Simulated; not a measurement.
## Energy profile

The step: SiHClF₂ ([F][SiH]([F])[Cl]) + CH₄ → CH₄F₂Si ([CH3][SiH]([F])[F]) + HCl; bonds formed: Si1–C7, Cl2–H6; bonds broken: Si1–Cl2, H6–C7 (atoms numbered as in the saddle structure below).

```
10
angstrom
Si -0.7160 0.3630 -0.6000
Cl -0.0748 2.0705 1.0505
F -0.8637 -0.8964 -1.5911
F -2.1075 0.2733 0.1407
H -0.3543 1.4010 -1.5601
H 0.4670 0.4930 0.7442
C 0.7536 -0.7027 0.3941
H 1.3971 -0.8903 -0.4633
H 1.4004 -0.5661 1.2706
H 0.0981 -1.5451 0.6143
```

Electronic energies by CCSD(T) at an estimated basis limit (MP2 extrapolated from triple and quadruple zeta, plus CCSD(T) − MP2 in triple zeta), on PBE0-D4/def2-TZVP structures; CH₅ClF₂Si, singlet; no counterpoise correction. Program: an electronic-structure code. Basis: def2-TZVPP and def2-QZVPP. Cores are frozen in the correlated methods. Extrapolation: Hartree–Fock as exp(−7.88 √X), correlation as X^−2.97.

Task: Give the profile in kcal/mol, counted from the separated reactants. (An estimate is asked for; the value comes from the calculation.)

Result: By the calculation:
```
                                                                                                                point  kcal/mol
 separated: SiHClF₂ (linked as [F][SiH]([F])[Cl]; Si1, Cl2, F3, F4, H5; singlet) + CH₄ (H6, C7, H8, H9, H10; singlet)      0.00
                                                                                                      start structure     -1.11
                                                                                                               saddle     64.28
                                                                                                        end structure     19.93
separated: CH₄F₂Si (linked as [CH3][SiH]([F])[F]; Si1, F3, F4, H5, C7, H8, H9, H10; singlet) + HCl (Cl2, H6; singlet)     23.03
```

No T1 diagnostic of these runs exceeds 0.012.

For scale, one of the runs: CCSD(T)/def2-TZVPP, 247 basis functions, launched by `dft run in.yaml --threads 8 --pin off --events-out ev --progress --plain --max-ram 19148MiB`. Time: 21 s of wall clock on 8 CPU threads of an Intel Xeon 6975P-C; the host was shared. Peak host memory: 5.7 GiB.
